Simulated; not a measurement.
The numbers below are computed, except where a source is named.
Neutral flerovium, 114 electrons, occupied as [Rn] 5f14 6d10 7s1 7p2 7d1 (a chosen configuration; the ground configuration is not known).

Code: a radial shooting solver on a logarithmic mesh with Libxc functionals. Model: scalar-relativistic Kohn-Sham, SCAN, spin-polarised, spherical densities, finite nucleus; open shells are filled with parallel spins first (spin-orbit coupling, left out, can overturn this in heavy ions); meta-GGA in the generalised Kohn-Sham scheme; Fermi nuclear charge, rms radius 6.1 fm (estimated from 0.836 A^(1/3) + 0.57 fm).

Energy parts (hartree):
total: -49237.6418
kinetic: 66243.8593
electron-nucleus: -132156.6342
Hartree: 17382.0635
exchange-correlation: -706.9303

Orbitals (lengths in bohr, moments of r in powers of bohr):
orbital	occ.	eigenvalue (hartree)	<r>	<r^4>
1s up	1	-7424.251	0.009467	5.537e-08
1s down	1	-7424.249	0.009467	5.537e-08
2s up	1	-1527.167	0.03977	6.638e-06
2s down	1	-1527.166	0.03977	6.638e-06
2p up	3	-1131.714	0.04059	8.420e-06
2p down	3	-1131.713	0.04059	8.420e-06
3s up	1	-412.0590	0.1041	0.0002375
3s down	1	-412.0581	0.1041	0.0002375
3p up	3	-306.6504	0.1144	0.0003651
3p down	3	-306.6496	0.1144	0.0003651
3d up	5	-244.9154	0.1060	0.0002979
3d down	5	-244.9144	0.1060	0.0002979
4s up	1	-119.3489	0.2221	0.004421
4s down	1	-119.3481	0.2221	0.004421
4p up	3	-85.24439	0.2508	0.007364
4p down	3	-85.24358	0.2508	0.007364
4d up	5	-61.67700	0.2594	0.009011
4d down	5	-61.67571	0.2594	0.009011
4f up	7	-40.17903	0.2459	0.008116
4f down	7	-40.17743	0.2459	0.008116
5s down	1	-31.74186	0.4379	0.06344
5s up	1	-31.73948	0.4379	0.06340
5p down	3	-20.39773	0.5078	0.1169
5p up	3	-20.39367	0.5077	0.1168
5d down	5	-11.73013	0.5708	0.1979
5d up	5	-11.72808	0.5707	0.1974
6s down	1	-6.16712	0.8889	1.080
6s up	1	-6.14324	0.8857	1.061
5f up	7	-3.84909	0.6719	0.4481
5f down	7	-3.84587	0.6721	0.4503
6p down	3	-3.09539	1.109	2.697
6p up	3	-3.05820	1.108	2.704
6d up	5	-0.84579	1.535	11.90
6d down	5	-0.83965	1.500	10.53
7s up	1	-0.76606	2.134	38.92
7p up	2	-0.27459	3.148	197.7
7d up	1	-0.02626	8.115	11120

The highest occupied level is 7d up at -0.715 eV. Summed over all electrons, <r^2> = 157.9 bohr^2, which gives a Langevin (diamagnetic) susceptibility term of -125 x 10^-6 cm^3/mol. The density falls to 0.001 e/bohr^3 at r = 4.86 bohr. Spin moment in Bohr magnetons: 4. The spin density at the nucleus is 2977 e/bohr^3 (1s 8, 2s 6, 3s 9, 4s 5, 5s 26, 6s 145, 7s 2777).

Empty levels of this run are not shown, since the potential may be unsettled where no density lies.

Cost: the run behind this took 0.38 s (wall time) on one thread (processor not recorded).
